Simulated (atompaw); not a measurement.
Tl: PAW (atompaw) pseudisation with PBE, scalar-relativistic reference atom.

atompaw 4.2.0.5 was run on this input:

```
Tl 81
GGA-PBE scalarrelativistic loggrid 2001 logderivrange -8 5 326
6 6 5 4 0 0
6 1 0
0 0 0
c
c
c
c
c
v
c
c
c
v
v
c
c
v
c
2
1.95 1.40 1.40 1.70
y
-0.6
n
n
y
-0.55
n
custom rrkj vanderbiltortho besselshape
bessel
1.95
1.75
1.50
1.95
1.85
1.85
PWSCFOUT
UPFDX 0.0125d0 UPFXMIN -7.d0 UPFZMESH 81.d0
END
```

Command:

```bash
atompaw < Tl.input > Tl.log
```

The program printed (summary file):

```
[... start of the log left out ...]
   Valence                  :     -987.21720788414098

 PAW parameters:
       lmax =            2
         rc =    1.9501148398514996
        irc =         1461
   rc_shape =    1.4017610984580924
    rc_vloc =    1.4017610984580924
    rc_core =    1.7112105304163412
   Vloc: truncated form - Vps(r)=A.sin(qr)/r for r<rc
   Projector type: RRKJ pseudization + Vanderbilt ortho.
   Bessel compensation charge shape zeroed at   1.4018E+00

 Number of basis functions     6
 No.   n  nodes  l      Energy         Cp coeff         Occ
  1    6    5    0   -0.1198703E+01  0.3747470E+02  0.2000000E+01
  2  999    6    0   -0.6000000E+00  0.3420237E+02  0.0000000E+00
  3    5    3    1   -0.6128979E+01 -0.3579534E+00  0.6000000E+01
  4    6    4    1   -0.6019483E+00  0.7069356E+01  0.0000000E+00
  5    5    2    2   -0.1672467E+01 -0.2101271E+02  0.1000000E+02
  6  999    3    2   -0.5500000E+00 -0.1051112E+00  0.0000000E+00

 Eigenvalues of overlap operator (in the basis of projectors):
    1       -3.65291532E+00
    2        1.62446787E-02
    3        5.12492844E-01
    4        5.67426172E+01
    5        1.54936953E+02
    6        1.76320683E+03

The overlap operator has at least one negative eigenvalue!
It might be not positive definite...
Program is stopping.
This probably means that your projectors are too similar
or that your PAW basis is incomplete.
Advice: try to change your input parameters (f.i. : reference energies).
```

The run stopped because the overlap operator built from these waves and projectors is not positive definite.

The run took about 7 s on one core of a shared server CPU.
